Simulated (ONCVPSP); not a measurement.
berkelium, ONCV: configuration errors across variants

```json
{
 "Element": "berkelium (Bk)",
 "Generator": "ONCVPSP 4.0.1",
 "Type": "optimised norm-conserving Vanderbilt (ONCV)",
 "Functional": "PBE",
 "Relativity": "scalar-relativistic",
 "Frozen core": "[Xe] 4f14 5d10",
 "Valence charge": "19",
 "Reference configuration": "5f9 6s2 6p6 7s1 (charge +1)",
 "Partial waves": "6s+7s: rc 2.10 bohr, ncon 3, nbas 7, qcut 6.3 1/bohr, 2 projectors; 6p: rc 2.50 bohr, ncon 5, nbas 9, qcut 6 1/bohr, 2 projectors, debl 1.5 Ha; d scattering state at 0.4 Ha: rc 2.35 bohr, ncon 4, nbas 7, qcut 3.7 1/bohr, 1 projector; 5f: rc 1.70 bohr, ncon 3, nbas 7, qcut 8.6 1/bohr, 2 projectors, debl 2.4 Ha",
 "Local potential": "polynomial inside 1.15 bohr (lpopt 3, dvloc0 2 Ha)",
 "Core correction": "polynomial model core, fcfact 0.5"
}
```

In the d channel the program set the typed energies aside and used 0.050 Ha.

All-electron excitation energies from the reference (eV): (1) 5f9 6s2 6p6 7s2 -6.525; (2) 5f9 6s2 6p6 7s0 12.179; (3) 5f8 6s2 6p6 7s0 36.781; (4) 5f8 6s2 6p6 6d1 7s1 4.944.

2 further variants failed, have other tests or too few solved ones, and are left out.

A true bound ghost makes a file unfit for plane-wave use even where its test errors are small: the radial tests pick states by their node count and pass the ghost by.

Errors AE − PS in meV (a dash: test not solved or not reliable):

```csv
change,(1),(2),(3),(4),bound ghosts,GHOST(+) flags above zero
base,+5.3,-8.3,+84,+112,s,p
s: rc 1.96,+5.3,-8.2,+84,+111,s,p
s: rc 2.16,+5.3,-8.3,+84,+113,s,p
s: rc 2.32,+5.3,-8.4,+84,+114,s,p
s: rc 2.74,+5.2,-8.7,+83,+117,s,p
s: rc 3.08,+5.1,-9.1,+84,+119,s,p
```

**Question.** Give the same row for: s: rc 2.58.

**Answer.** +5.3, -8.6, +83, +116; bound ghosts: s; GHOST(+) flags above zero: p.

Timing: 7 timed runs behind this needed 6 to 6.5 s of wall time each (median 6.2 s), on one thread (processor not recorded).
